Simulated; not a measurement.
C₂H₆AlFO, SMILES `C[O][Al]([CH3])[F]`, relaxed with RKS PBE-D4/def2-SVP in the Gaussian-basis code of the program from a rough embedded geometry. The force threshold is 0.03 eV/Å; the program also tests the step.

Total charge 0; spin multiplicity 1.

Start:

```xyz
11

C    -0.216    1.056    1.610
O     0.240   -0.227    1.508
Al   -0.352   -0.896   -0.080
C     0.682   -0.700   -1.796
F    -1.921   -1.804   -0.181
H     0.119    1.473    2.646
H     0.141    1.734    0.851
H    -1.372    1.075    1.690
H     1.674   -1.086   -1.655
H     0.178   -1.093   -2.639
H     0.826    0.468   -1.953
```

How much energy does the relaxation release, and in how many steps? (Estimate.)

Computed: 97.25 kJ/mol, in 29 steps, 1 of them rejected.

Which bonds change most? (Estimate.)

Computed: Al3–F5 from 1.816 to 1.683 Å; O2–Al3 from 1.822 to 1.706 Å; C4–H11 from 1.188 to 1.108 Å; Al3–C4 from 2.013 to 1.941 Å.

Give the relaxed structure. (An estimate is asked.)

The calculation gave: 
```xyz
11

C    -0.388    1.239    1.867
O     0.080    0.703    0.658
Al   -0.264   -0.628   -0.352
C     0.747   -0.913   -1.984
F    -1.500   -1.673    0.108
H     0.417    1.232    2.637
H    -0.700    2.300    1.728
H    -1.259    0.683    2.286
H     1.395   -1.810   -1.888
H     0.075   -1.089   -2.848
H     1.397   -0.045   -2.212
```
